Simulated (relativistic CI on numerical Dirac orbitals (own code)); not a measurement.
Radial Dirac CI calculation of Am.

Command:

```sh
python run_levels.py task.json out
```

Input:

```
atom Am  Z=95  charge=0  electrons=95
nucleus A=243  rms_radius_fm=5.9048
hamiltonian dirac-coulomb  breit=on  qed=on  c_scale=1
orbitals kli  potential=per-configuration
slater_scale 1
correlation none
mixing on
grid step=0.0125 r_max=323.6
scf mixing=0.4 start=green max_iterations=150 tolerance=0.0001 node_fill=0.5
configurations
  [Rn] 5f7 7s2
end
```

Output:

```
SCF 1: [Rn] 5f7 7s2
 iter      energy (Ha)   residual   last orbital (Ha)
    1    -30462.965260   2.13e+00     -0.23373
    2    -30464.366190   1.91e+00     -0.17077
    3    -30480.190495   8.21e-01     -0.37622
    4    -30481.339754   3.18e-01     -0.36083
    5    -30481.458049   1.78e-01     -0.29226
    6    -30481.457420   1.76e-01     -0.29254
    7    -30481.457355   1.76e-01     -0.29255
    8    -30481.461648   1.31e-01     -0.29302
    9    -30481.454958   1.01e-01     -0.29390
   10    -30481.407677   8.10e-03     -0.29915
   11    -30481.383710   2.51e-02     -0.29972
   12    -30481.391012   1.22e-02     -0.29879
   13    -30481.396761   5.64e-03     -0.29769
   14    -30481.407645   1.39e-02     -0.29564
   15    -30481.411760   2.37e-02     -0.29529
   16    -30481.394396   1.19e-02     -0.29755
   17    -30481.403298   9.85e-03     -0.29787
   18    -30481.401288   1.48e-02     -0.30155
   19    -30481.399766   7.82e-03     -0.30016
   20    -30481.394409   1.10e-02     -0.30157
   21    -30481.388027   9.20e-03     -0.30423
   22    -30481.398697   1.38e-02     -0.30153
   23    -30481.403263   4.94e-03     -0.29599
   24    -30481.403241   4.04e-03     -0.29765
   25    -30481.404152   1.29e-03     -0.29844
   26    -30481.403571   6.83e-04     -0.29855
   27    -30481.403134   4.43e-05     -0.29863
orbital energies (Ha): 5d3/2 -4.3354  5d5/2 -3.9776  6s -1.9784  6p1/2 -1.2684  6p3/2 -0.8903  7s -0.2986  5f5/2 -0.2360  5f7/2 -0.1974
configuration averages (Ha): Dirac-Coulomb, Breit, QED
  5f7                         -30481.403134   42.160123   29.935225
levels: no., configuration, term, J, E (cm-1), weight
   1 5f7                    8S*  7/2              0.0  0.80
   2 5f7                    4D*  7/2          18034.8  0.19
   3 5f7                    6P*  5/2          21199.7  0.47
   4 5f7                    6I*  7/2          22043.5  0.45
   5 5f7                    6P*  3/2          23321.3  0.62
   6 5f7                    6I*  9/2          23510.3  0.55
   7 5f7                    6I*  17/2         25230.9  0.68
   8 5f7                    6I*  11/2         25475.0  0.72
   9 5f7                    6I*  13/2         26427.8  0.76
  10 5f7                    6I*  15/2         26796.5  0.80
  11 5f7                    6D*  9/2          27338.9  0.49
  12 5f7                    6D*  7/2          29684.8  0.36
  13 5f7                    6D*  1/2          31379.7  0.91
  14 5f7                    6I*  7/2          31438.0  0.23
lowest total energy -30409.618393 Ha
end: converged
```

Against the reference input this run has: SCF tolerance 0.0001, node fill of the KLI weights 0.5. The reference run ends at -30409.696738 Ha with Breit and QED terms.

With so few configurations and no correlation, terms lie too far apart (by 10 to 50 % or more near neutrality), their order can be wrong, and levels of other configurations are missing. Terms and fine structure of an open d or f shell near neutrality can be off by tens of per cent either way.

Run time about 0.3 s of CPU on one thread of Neoverse-V2 (shared host).
